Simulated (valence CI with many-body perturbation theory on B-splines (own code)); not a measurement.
**Mc XXXIV: calculated level list**

Method: valence CI with perturbative core correlation (CI+MBPT): four valence electrons over a frozen Dirac-Fock core [Xe] 4f14 5d10, a basis of 7 s, 7 p, 7 d, 7 f, 4 g, 2 h functions for each j, with the one-electron correlation potential Σ1 (screened to all orders), the two-electron term Σ2, the three-electron term Σ3, Breit, model QED; selected single and double excitations, second order for the rest, scaled by the run's own slope (own B-spline code, finite nucleus).

The last digits are not significant, and no measured levels were compared; by estimate large intervals hold to a few tenths of a per cent, small ones and those within an open d or f shell to about a per cent. The start configuration was taken from a lighter ion of the sequence.

Levels 1 to 45 of 193, with energies above the lowest level, (5f5/2^4) J=4. "Leading %" is the weight of the configuration and term that name the level; weights of strongly mixed levels are sums over their largest components and can fall short. In the jj column 3d3/2^4 stands for four electrons in 3d with j = 3/2.

```tsv
No.	Configuration	Term	J	E (eV)	Leading %	Leading jj	Second component
1	5f4	5I	4	0.000	40	5f5/2^4 (94 %)	38 % 5f4 3H
2	5f4	3F	2	2.663	38	5f5/2^4 (98 %)	17 % 5f4 3D
3	5f4	3P	0	8.503	58	5f5/2^4 (96 %)	30 % 5f4 5D
4	5f4	5I	5	8.513	69	5f5/2^3 5f7/2 (96 %)	25 % 5f4 3H
5	5f4	5I	4	10.134	34	5f5/2^3 5f7/2 (93 %)	20 % 5f4 3G
6	5f4	5F	1	10.615	60	5f5/2^3 5f7/2 (98 %)	34 % 5f4 3D
7	5f4	3K	6	11.107	42	5f5/2^3 5f7/2 (91 %)	31 % 5f4 5I
8	5f4	3G	3	11.529	44	5f5/2^3 5f7/2 (98 %)	24 % 5f4 5F
9	5f4	5G	2	11.633	40	5f5/2^3 5f7/2 (98 %)	16 % 5f4 3D
10	5f4	3L	7	11.649	37	5f5/2^3 5f7/2 (96 %)	34 % 5f4 3K
11	5f4	5G	3	11.939	38	5f5/2^3 5f7/2 (98 %)	31 % 5f4 3F
12	5f4	3M	8	12.020	34	5f5/2^3 5f7/2 (98 %)	26 % 5f4 1L
13	5f4	3P	2	12.775	30	5f5/2^3 5f7/2 (95 %)	22 % 5f4 5S
14	5f4	3G	5	13.874	24	5f5/2^3 5f7/2 (95 %)	23 % 5f4 3I
15	5f4	3F	4	15.325	28	5f5/2^3 5f7/2 (93 %)	23 % 5f4 1G
16	5f3.6s	5I°	4	15.461	64	5f5/2^3 6s (96 %)	30 % 5f3.6s 3H°
17	5f4	5D	1	16.416	61	5f5/2^3 5f7/2 (97 %)	38 % 5f4 3P
18	5f3.6s	5I°	5	17.127	31	5f5/2^3 6s (95 %)	26 % 5f3.6s 3I°
19	5f4	5G	4	17.624	24	5f5/2^3 5f7/2 (82 %)	18 % 5f4 3H
20	5f4	3H	6	18.110	30	5f5/2^3 5f7/2 (87 %)	23 % 5f4 1I
21	5f4	5I	6	18.757	53	5f5/2^2 5f7/2^2 (88 %)	30 % 5f4 3K
22	5f4	3G	5	19.055	26	5f5/2^3 5f7/2 (77 %)	21 % 5f4 3H
23	5f4	5D	2	19.123	39	5f5/2^3 5f7/2 (78 %)	14 % 5f4 3F
24	5f4	5D	3	19.140	25	5f5/2^3 5f7/2 (82 %)	25 % 5f4 3F
25	5f3.6s	3D°	1	19.429	44	5f5/2^3 6s (95 %)	40 % 5f3.6s 5F°
26	5f3.6s	3D°	2	20.117	30	5f5/2^3 6s (96 %)	21 % 5f3.6s 5F°
27	5f4	5I	7	20.134	50	5f5/2^2 5f7/2^2 (92 %)	34 % 5f4 3L
28	5f4	3M	8	20.862	39	5f5/2^2 5f7/2^2 (95 %)	30 % 5f4 3K
29	5f4	3H	4	20.950	27	5f5/2^2 5f7/2^2 (96 %)	20 % 5f4 5F
30	5f4	3G	5	21.217	18	5f5/2^2 5f7/2^2 (92 %)	16 % 5f4 5I
31	5f4	5F	2	21.359	56	5f5/2^2 5f7/2^2 (97 %)	32 % 5f4 1D
32	5f4	3G	3	21.572	45	5f5/2^2 5f7/2^2 (98 %)	27 % 5f4 5F
33	5f3.6s	5G°	2	21.649	50	5f5/2^3 6s (94 %)	33 % 5f3.6s 3F°
34	5f4	3P	1	22.121	62	5f5/2^2 5f7/2^2 (98 %)	25 % 5f4 5F
35	5f4	5S	2	22.318	39	5f5/2^2 5f7/2^2 (91 %)	23 % 5f4 1D
36	5f3.6s	3F°	3	22.668	25	5f5/2^3 6s (93 %)	23 % 5f3.6s 5G°
37	5f4	3M	9	22.741	73	5f5/2^2 5f7/2^2 (100 %)	27 % 5f4 3L
38	5f4	3F	4	22.851	42	5f5/2^2 5f7/2^2 (95 %)	19 % 5f4 5F
39	5f4	3L	8	22.974	61	5f5/2^2 5f7/2^2 (98 %)	33 % 5f4 1L
40	5f4	3P	0	23.235	89	5f5/2^2 5f7/2^2 (98 %)	10 % 5f4 5D
41	5f4	3H	5	23.359	41	5f5/2^2 5f7/2^2 (92 %)	23 % 5f4 3I
42	5f4	3F	2	23.379	38	5f5/2^2 5f7/2^2 (97 %)	27 % 5f4 5G
43	5f4	3I	6	23.548	48	5f5/2^2 5f7/2^2 (97 %)	30 % 5f4 3H
44	5f4	5G	4	23.891	27	5f5/2^2 5f7/2^2 (82 %)	20 % 5f4 3G
45	5f4	3D	3	23.990	37	5f5/2^2 5f7/2^2 (90 %)	36 % 5f4 3F
```

Where two levels of one J and parity lie close, their mixing, g and order are uncertain.

The ionisation energy to 5f3 4I°_9/2 of the next ion comes out as 981.28 eV. All 193 levels together are meant to be complete up to 55.380 eV.

The calculation behind this took 3 min of wall time on one thread of Intel Xeon at 2.3 GHz. The host was shared with other jobs, which can slow a run.
